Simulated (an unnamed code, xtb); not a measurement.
Final energies of C2H8F2Si2, multiplicity 1 in kcal/mol relative to the start "C[Si](C)(F)[SiH2]F", each level at its own relaxed geometry (xtb for GFN2-xTB, else the unnamed code in def2-TZVP; the unnamed code runs restricted). A star marks a level that ends at another structure (bonds, symmetry or shape) than PBE0. A few starts can't show that the lowest structure is among them.

Each isomer stands in the conformation that its start led to.

The structure taken as zero, at PBE0/def2-TZVP:

```xyz
14

C     -0.8383     1.6653    -0.1312
Si    -0.2640    -0.0766    -0.4501
Si     2.0691    -0.2871    -0.1608
F      2.4225     0.0410     1.3787
F     -0.5411    -0.4174    -2.0046
C     -1.1957    -1.3119     0.5853
H     -0.6227     1.9556     0.9010
H     -0.3381     2.3759    -0.7930
H     -1.9169     1.7514    -0.2893
H      2.5589    -1.6635    -0.4442
H      2.8386     0.6668    -1.0049
H     -0.9037    -2.3356     0.3408
H     -2.2732    -1.2158     0.4247
H     -0.9953    -1.1480     1.6478
```
Charge 0, spin multiplicity 1.

Some of these ends are very flat (a mode under 20 cm⁻¹), so their symmetry is not resolved and earns no star.

```json
[
 {"start": "FC(F)([SiH3])C[SiH3]", "ends at PBE0 as": "same bonds (C1)", "GFN2-xTB": "71.4", "PBE": "104.2", "PBE0": "106.9"},
 {"start": "FC[SiH]([SiH3])CF", "ends at PBE0 as": "same bonds (C1)", "GFN2-xTB": "91.6", "PBE": "108.2", "PBE0": "111.6"},
 {"start": "C[Si@@H](F)[SiH2]CF", "ends at PBE0 as": "same bonds (C1)", "GFN2-xTB": "45.3*", "PBE": "54.6", "PBE0": "56.3"},
 {"start": "C[SiH2][Si@@H](F)CF", "ends at PBE0 as": "same bonds (C1)", "GFN2-xTB": "46.2*", "PBE": "55.3", "PBE0": "57.0"},
 {"start": "F[SiH2]CC[SiH2]F", "ends at PBE0 as": "same bonds (C1)", "GFN2-xTB": "-8.3", "PBE": "14.0", "PBE0": "12.9"},
 {"start": "C[Si](C)(F)[SiH2]F", "ends at PBE0 as": "same bonds (Cs)", "GFN2-xTB": "0.0", "PBE": "0.0", "PBE0": "0.0"},
 {"start": "FC[Si@@H](F)C[SiH3]", "ends at PBE0 as": "same bonds (C1)", "GFN2-xTB": "41.6", "PBE": "53.5", "PBE0": "53.9"}
]
```

* C[Si@@H](F)[SiH2]CF, GFN2-xTB: same bonds (C1); against PBE0: another conformation, C–Si–Si–C torsions 53° against 170°.
* C[SiH2][Si@@H](F)CF, GFN2-xTB: same bonds (C1); against PBE0: sorted bond angles differing by up to 8°; C–Si–Si–C torsions 2° against 46°.
